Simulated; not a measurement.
Kinetic energies: the exact non-interacting value of the Kohn-Sham orbitals and orbital-free approximations, as 100 (|E| - |E exact|)/|E exact|, negative where the magnitude is too small. Species: Tl2+ [Xe] 4f14 5d10 6s1; Ra [Rn] 7s2; Os3+ [Xe] 4f14 5d5. Calculated with a radial shooting solver on a logarithmic mesh with Libxc functionals: non-relativistic Kohn-Sham, exchange-only LDA, spin-polarised, spherical densities, point nucleus. Every spin shell is full or empty, so the densities are truly spherical. Functionals are evaluated on that one density, not self-consistently.

functional          Tl2+       Ra     Os3+
exact (hartree)  18947.7  23079.5  16276.8
Thomas-Fermi       -4.60    -4.46    -4.72
von Weizsacker    -64.76   -65.74   -63.97
TF + vW           +30.64   +29.80   +31.30
TF + vW/9          -0.68    -0.66    -0.72
TF + vW/5          +2.45    +2.39    +2.48
LC94               +0.02    +0.04    -0.01
revAPBEK           +0.18    +0.19    +0.16
Perdew 92          -0.68    -0.65    -0.71
Thakkar            -0.79    -0.79    -0.79
Pearson            -0.84    -0.80    -0.88
LKT               +15.82   +15.35   +16.20
PG1               +12.33   +11.95   +12.63
DePristo-Kress     -0.20    -0.19    -0.23

Timing: 3 timed runs behind this took 0.39 to 0.42 s of wall time each, on one thread (processor not recorded).
